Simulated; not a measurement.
Polarisabilities and homonuclear dispersion coefficients (atomic units). Calculated with a radial shooting solver on a logarithmic mesh with Libxc functionals: non-relativistic Kohn-Sham, PBE, spin-polarised, spherical densities, point nucleus; open shells are filled with parallel spins first (spin-orbit coupling, left out, can overturn this in heavy ions). Response by self-consistent Sternheimer equations with the Hartree and adiabatic LDA kernel. For heavy and open-shell atoms this level of theory can miss by tens of per cent. "Uncoupled" leaves out the induced potential. Quadrupole and octupole values are given only where no p, d or f shell is open. The Sternheimer factor gamma scales a distant field gradient at the nucleus by 1 - gamma.

species      configuration  alpha1 (bohr^3)  alpha1, uncoupled  alpha2 (bohr^5)  alpha3 (bohr^7)     C6     C8  Sternheimer gamma  recommended alpha1
Sc3+                  [Ar]            2.162              3.430            3.665            13.08  5.726  56.84              -10.9                   -
Mo+               [Kr] 4d5            20.85              29.42                -                -  134.2      -                  -                   -
Dy3+              [Xe] 4f9            5.365              9.992                -                -  29.48      -                  -                   -
Os+      [Xe] 4f14 5d6 6s1            35.32              58.50                -                -  278.7      -                  -                   -
Hs2+     [Rn] 5f14 6d5 7s1            30.98              50.99                -                -  241.8      -                  -                   -
Nb            [Kr] 4d4 5s1            96.83              163.4                -                -   1083      -                  -            98 +/- 8
Ir3+         [Xe] 4f14 5d6            6.155              9.190                -                -  34.81      -                  -                   -
Ga       [Ar] 3d10 4s2 4p1            63.96              85.72                -                -  534.1      -                  -            50 +/- 3

Recommended values: Schwerdtfeger and Nagle, table of static dipole polarisabilities (2023 update), measured or computed.

Beside tabulated values, note that relativity, absent from the non-relativistic runs, is large for the heavy elements.

Time and hardware: 8 timed runs behind this took 2 to 7.6 s of wall time each (median 3.7 s), on one thread (processor not recorded).
